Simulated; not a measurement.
Compare A (`C[SiH2]B(O)Cl`) with its isomer B (`CB[SiH](O)Cl`).

Gas-phase electronic energies from the program, PBE0-D4/def2-TZVP geometries. CCSD(T)/CBS adds triple-zeta CCSD(T) − MP2 to the extrapolated MP2 energy (def2 sets, frozen cores). Functionals use def2-TZVPP. B3LYP here is the variant with VWN-RPA as its local correlation; programs differ in this. Each species was taken in one conformer, which may not be the lowest.

A:

Z-matrix (Å, degrees):
```
C
Si 1 1.873
H 1 1.092 2 110.0
H 1 1.092 2 111.0 3 -120.1
H 1 1.092 2 110.9 3 119.5
B 2 2.029 1 111.9 3 -57.0
H 2 1.496 1 110.6 3 -178.8
H 2 1.492 1 110.3 3 63.2
Cl 6 1.769 2 118.4 1 44.0
O 6 1.347 2 125.9 1 -136.5
H 10 0.961 6 113.1 2 1.1
```

B:

```xyz
11

C    -0.8169    0.1062   -1.4415
B    -0.0331    0.8914   -0.3571
Si    0.7820    0.0148    1.2553
O     1.1567   -1.5786    1.1133
Cl   -0.7790    0.2787    2.6088
H    -1.6463    0.6624   -1.8844
H    -0.0778   -0.0117   -2.2540
H    -1.1466   -0.9005   -1.1773
H     0.0825    2.0800   -0.4731
H     1.9910    0.6211    1.8557
H     0.4876   -2.1638    0.7543
```

Which isomer does CCSD(T)/CBS put lower? Give the gap. (An estimate is asked.)

The calculation gave: A, by 8.0 kcal/mol.

Give E(B) − E(A) in kcal/mol with CCSD(T)/def2-TZVPP, B3LYP, B3LYP-D4, MP2/def2-TZVPP, CCSD/def2-TZVPP, B2PLYP, PBE0-D4. (An estimate is asked.)

The program gave: CCSD(T)/def2-TZVPP 9.5, B3LYP 8.4, B3LYP-D4 8.3, MP2/def2-TZVPP 8.8, CCSD/def2-TZVPP 8.4, B2PLYP 8.4, PBE0-D4 9.8. None reverses the order clearly.

Largest T1 diagnostic: 0.013.

In def2-TZVPP, CCSD(T) changes the Hartree–Fock value by +4.9 kcal/mol (the triples alone add +1.0 kcal/mol) and MP2 changes it by +4.2 kcal/mol. From PBE to PBE0 (25 % exact exchange), in def2-TZVPP and without D4, E(B) − E(A) moves by −1.3 kcal/mol.

Wall-clock times of runs on species here (11 atoms): PBE0-D4/def2-TZVPP single point (2 runs), 2.5 to 3.6 s each; B3LYP-D4/def2-TZVPP single point (2 runs), 3.9 to 5.5 s each; PBE0-D4/def2-TZVP relaxation (2 runs), 26 to 90 s each; CCSD(T)/def2-TZVPP single point (2 runs), 2 to 3 min each. They ran on 4 threads of Arm Neoverse V1 or Arm Neoverse V2. The hosts were shared, so the times are rough. The program was a development build.
